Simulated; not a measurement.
Someone meant to run the program with HF/3-21G on C3H7Si, charge +1, singlet, at a GFN2-xTB geometry (a state made from the parent by changing its charge).

The program was given this input:
Input:
```yaml
crystal:
  periodic: [false, false, false]
  atoms:
    - {symbol: C, position_ang: [0.11008184, -1.24403197, 0.51600597]}
    - {symbol: C, position_ang: [1.21992691, -0.18829585, 0.21906911]}
    - {symbol: Si, position_ang: [-0.09074557, 1.02551324, -0.42536765]}
    - {symbol: C, position_ang: [-1.16186206, -0.46789349, 0.05310847]}
    - {symbol: H, position_ang: [0.06694008, -1.50207124, 1.56988077]}
    - {symbol: H, position_ang: [0.25692331, -2.15790036, -0.05177896]}
    - {symbol: H, position_ang: [1.96256275, -0.52504064, -0.50385796]}
    - {symbol: H, position_ang: [1.77426284, 0.12497760, 1.10343330]}
    - {symbol: H, position_ang: [-0.20921425, 2.36432469, -0.98068673]}
    - {symbol: H, position_ang: [-1.88910843, -0.30506467, 0.84817331]}
    - {symbol: H, position_ang: [-1.70080852, -0.95508292, -0.75911796]}
basis:
  gaussian:
  orbitals: 3-21G.json
hamiltonian:
  xc: hf
total_charge: 1
```
The basis file holds 3-21G in the JSON format of the Basis Set Exchange.

The log (banner, timings and long lists left out):

```
Error: YAML parse error: error: line 16 column 11: `gaussian:` is empty; name the basis at `orbitals`, or remove the key
  --> <input>:16:11
   |
14 |     - {symbol: H, position_ang: [-1.70080852, -0.95508292, -0.75911796]}
15 | basis:
16 |   gaussian:
   |           ^ `gaussian:` is empty; name the basis at `orbitals`, or remove the key
17 |   orbitals: 3-21G.json
18 | hamiltonian:
   |
```

**Question.** What went wrong, and how is it mended?

**Answer.** The block under gaussian lost its indent. The program stops before any SCF cycle: `Error: YAML parse error: error: line 16 column 11: 'gaussian:' is empty; name the basis at 'orbitals', or remove the key`. Mend: indent orbitals under gaussian.
Input:
```diff
   gaussian:
-  orbitals: 3-21G.json
+    orbitals: 3-21G.json
 hamiltonian:
```
The mended run converges to -404.12938 Eh.
